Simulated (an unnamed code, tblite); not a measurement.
Cost and result up the ladder for Cu(NCMe)(OtBu) (C6H12CuNO) (21 atoms). Charge 0, multiplicity 1. Geometry: PBE-D4/def2-SVP.

```
atom   x (Å)   y (Å)   z (Å)
 Cu1   0.260  -0.502  -1.055
  N2   0.506   0.142  -2.714
  C3   0.663   0.576  -3.794
  C4   0.856   1.115  -5.127
  H5   0.148   0.649  -5.843
  H6   1.890   0.924  -5.480
  H7   0.683   2.211  -5.127
  O8   0.034  -1.254   0.550
  C9  -0.269  -0.553   1.730
 C10  -1.605   0.204   1.578
 C11  -0.390  -1.601   2.855
 C12   0.858   0.446   2.067
 H13  -1.914   0.724   2.510
 H14  -1.513   0.964   0.771
 H15  -2.406  -0.505   1.286
 H16  -1.185  -2.330   2.600
 H17  -0.630  -1.141   3.836
 H18   0.563  -2.160   2.947
 H19   0.939   1.203   1.257
 H20   1.826  -0.091   2.126
 H21   0.688   0.979   3.026
```

The unnamed code on 4 threads of Arm Neoverse V1 on a shared host; xTB runs through tblite on one thread. Times are rough, summed over both states, and most runs start from the orbitals of an earlier one. No level here is sound enough to serve as a yardstick. The other state is a triplet.

The xTB rows come from tblite.

xTB has no spin-polarisation term.

```
                         level  functions  vertical triplet (eV)
PBE-D4/def2-TZVP (with forces)        365                   3.77
           r2SCAN-D4/def2-TZVP        365                   3.75
                      GFN2-xTB         53                   3.55
                      GFN1-xTB         65                   3.56
```

Task: Estimate how long each takes.

Result: PBE-D4/def2-TZVP (with forces) 51 s; r2SCAN-D4/def2-TZVP 1.8 min. On shared hardware such times vary by a factor of up to 3.

Wall time of the runs with 21 atoms in the input: PBE-D4/def2-TZVP single point in the unnamed code (2 runs), 10 to 41 s each on 4 threads; r2SCAN-D4/def2-TZVP single point in the unnamed code (2 runs), 16 to 93 s each on 4 threads. They ran on Arm Neoverse V1. Each time covers all that its run computed. The machines were shared, and the unnamed code was a development build.
